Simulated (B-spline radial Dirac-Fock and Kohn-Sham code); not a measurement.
**Magnetic form factor of the 4f shell of Es⁴⁶⁺**

System: Es⁴⁶⁺ in the configuration [Kr] 4d10 4f7.

Calculated with a B-spline atomic structure program, using Dirac-Fock densities. ⟨j_K⟩ is the integral of the 4f radial density with the spherical Bessel function j_K(4πsr), s = sin θ/λ.

Hund's rules give S = 7/2, L = 0, J = 7/2 for 4f7, so g = 2.000, and the dipole approximation is F = ⟨j0⟩ + C₂⟨j2⟩ with C₂ = (2 − g)/g = 0.000.

| s (Å⁻¹) | ⟨j0⟩ | ⟨j2⟩ | ⟨j4⟩ | ⟨j6⟩ | F (dipole) |
| --- | --- | --- | --- | --- | --- |
| 0 | 1.0000 | 0.0000 | 0.0000 | 0.0000 | 1.0000 |
| 0.05 | 0.9984 | 0.0006 | 0.0000 | 0.0000 | 0.9984 |
| 0.1 | 0.9935 | 0.0026 | 0.0000 | 0.0000 | 0.9935 |
| 0.15 | 0.9855 | 0.0058 | 0.0000 | 0.0000 | 0.9855 |
| 0.2 | 0.9743 | 0.0102 | 0.0000 | 0.0000 | 0.9743 |
| 0.25 | 0.9601 | 0.0158 | 0.0001 | 0.0000 | 0.9601 |
| 0.3 | 0.9431 | 0.0225 | 0.0002 | 0.0000 | 0.9431 |
| 0.35 | 0.9233 | 0.0302 | 0.0004 | 0.0000 | 0.9233 |
| 0.4 | 0.9009 | 0.0388 | 0.0006 | 0.0000 | 0.9009 |
| 0.45 | 0.8762 | 0.0482 | 0.0010 | 0.0000 | 0.8762 |
| 0.5 | 0.8494 | 0.0583 | 0.0014 | 0.0000 | 0.8494 |
| 0.6 | 0.7901 | 0.0800 | 0.0029 | 0.0001 | 0.7901 |
| 0.7 | 0.7251 | 0.1029 | 0.0051 | 0.0002 | 0.7251 |
| 0.8 | 0.6562 | 0.1260 | 0.0081 | 0.0003 | 0.6562 |
| 0.9 | 0.5854 | 0.1483 | 0.0122 | 0.0006 | 0.5854 |
| 1 | 0.5146 | 0.1691 | 0.0172 | 0.0011 | 0.5146 |
| 1.1 | 0.4452 | 0.1874 | 0.0232 | 0.0018 | 0.4452 |
| 1.2 | 0.3787 | 0.2029 | 0.0302 | 0.0028 | 0.3787 |
| 1.4 | 0.2585 | 0.2240 | 0.0461 | 0.0057 | 0.2585 |
| 1.6 | 0.1595 | 0.2314 | 0.0634 | 0.0102 | 0.1595 |

Radial moments of the shell: ⟨r²⟩ = 0.08826, ⟨r⁴⟩ = 0.01241, ⟨r⁶⟩ = 0.002557 in powers of bohr.
